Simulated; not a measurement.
Cost and result up the ladder for Cr octamethylporphyrin (C28H28CrN4) (61 atoms). Total charge 0; quintet. Geometry: r2SCAN-D4/def2-SVP.

Cartesian coordinates in Å:
```
C -2.758 -2.236 4.396
C -1.813 -1.338 3.671
C -0.990 -0.355 4.176
C -0.814 0.085 5.591
C -0.284 0.213 3.042
C 0.653 1.242 3.129
C 1.351 1.814 2.065
N 1.217 1.448 0.747
C 2.073 2.255 0.036
C 2.245 2.214 -1.348
C 1.592 1.359 -2.236
N 0.666 0.410 -1.878
C 0.277 -0.206 -3.043
C -0.655 -1.241 -3.129
C -1.346 -1.819 -2.064
N -1.215 -1.451 -0.747
C -2.066 -2.261 -0.035
C -2.244 -2.215 1.348
C -1.597 -1.354 2.235
N -0.668 -0.407 1.878
C -2.759 -3.175 -0.924
C -3.756 -4.194 -0.483
C -2.308 -2.898 -2.196
C -2.690 -3.540 -3.488
C 0.975 0.369 -4.179
C 0.790 -0.063 -5.595
C 1.799 1.350 -3.673
C 2.737 2.255 -4.399
C 2.774 3.161 0.927
C 3.779 4.173 0.487
C 2.322 2.885 2.198
C 2.711 3.520 3.491
H -2.749 -2.042 5.478
H -3.795 -2.104 4.043
H -2.502 -3.299 4.248
H 0.228 -0.046 5.930
H -1.060 1.153 5.718
H -1.458 -0.486 6.275
H 0.861 1.638 4.126
H 2.961 2.919 -1.777
H -0.864 -1.636 -4.126
H -2.958 -2.921 1.778
H -4.150 -4.769 -1.334
H -3.314 -4.914 0.227
H -4.615 -3.727 0.028
H -3.431 -4.337 -3.339
H -3.126 -2.809 -4.191
H -1.817 -3.988 -3.992
H 1.420 0.521 -6.281
H -0.257 0.058 -5.922
H 1.048 -1.127 -5.732
H 2.476 3.316 -4.249
H 3.776 2.128 -4.049
H 2.727 2.062 -5.481
H 3.345 4.893 -0.226
H 4.637 3.699 -0.020
H 4.174 4.746 1.337
H 3.131 2.782 4.196
H 3.467 4.304 3.345
H 1.845 3.985 3.992
Cr 0.000 0.000 0.000
```

The program on 2 threads of AMD EPYC 7R13 on a shared host and a share (18 GiB) of an NVIDIA H100 80GB HBM3. Times are rough, and most runs start from the orbitals of an earlier one. ωB97X-V/def2-SVP serves as the yardstick here, not as an exact answer. Differences are given only for rows in sets of like size (and for xTB, whose basis is part of the method), since another set adds its own error. Binding counts from free atoms at the same level (C triplet, N quartet, H doublet, Cr septet; other spins of the atoms weren't run), without zero-point energy or a counterpoise term.

HSE06 is defined as in plane-wave codes, on full-range PBE exchange. Single mean-field runs in def2-SVP, def2-mTZVP are fitted with def2-universal-jkfit.

Run but left out: HF/STO-3G (⟨S²⟩ 9.09, where a pure state has 6.00).

```csv
level,functions,wall time,binding energy per atom (eV),difference from ωB97X-V/def2-SVP (eV)
PBE0-D4/def2-SVP,619,7.5 s,5.15,0.10
BHLYP-D4/def2-SVP,619,9 s,4.89,-0.15
HSE06-D4/def2-SVP,619,9.5 s,5.15,0.10
PBE-D4/def2-SVP (with forces),619,12 s,5.26,0.22
r2SCAN-D4/def2-SVP (with forces),619,12 s,5.08,0.04
r2SCAN-D4/def2-mTZVP,725,12 s,4.97,–
ωB97X-V/def2-SVP,619,28 s,5.05,0.00
```
